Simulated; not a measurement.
Gas-phase electronic energies from the program, PBE0-D4/def2-TZVP geometries. CCSD(T)/CBS adds triple-zeta CCSD(T) − MP2 to the extrapolated MP2 energy (def2 sets, frozen cores). For Ga outer-core shells are correlated without core-valence functions, which leaves a few kJ/mol of doubt a bond. Scalar relativity is left out up to krypton. One conformer a species, not always the lowest.

`C[N](C)[Al]([OH])[OH]` + `C[CH](C)[GaH2]` → `C[CH](C)[Al]([OH])[OH]` + `C[N](C)[GaH2]`  (redistribution)

```csv
species,HF/def2-TZVPP energy (Eh)
`C[N](C)[Al]([OH])[OH]`,-526.76334
`C[CH](C)[GaH2]`,-2042.10970
`C[CH](C)[Al]([OH])[OH]`,-510.73397
`C[N](C)[GaH2]`,-2058.12869
```

**Question.** Work out ΔE.

**Answer.** ΔE = (-510.73397) + (-2058.12869) − (-526.76334) − (-2042.10970) = 0.01038 Eh = +27.3 kJ/mol. CCSD(T)/CBS gives +15.7 kJ/mol.

Largest T1 diagnostic among the species: 0.015.

From PBE to PBE0 (25 % exact exchange), in def2-TZVPP and without D4, ΔE moves by +7.0 kJ/mol. In def2-TZVPP, CCSD(T) changes the Hartree–Fock value by −13.4 kJ/mol (the triples alone add −3.3 kJ/mol) and MP2 changes it by −12.8 kJ/mol.

Wall times of runs on species here: CCSD(T)/def2-TZVPP single point (4 runs), 27 s to 3.7 min each. They ran on 2 to 4 threads of various AMD EPYC, Arm Neoverse and Intel Xeon processors, plus one NVIDIA H100 GPU for one of the runs. Shared hosts and GPUs; development build.
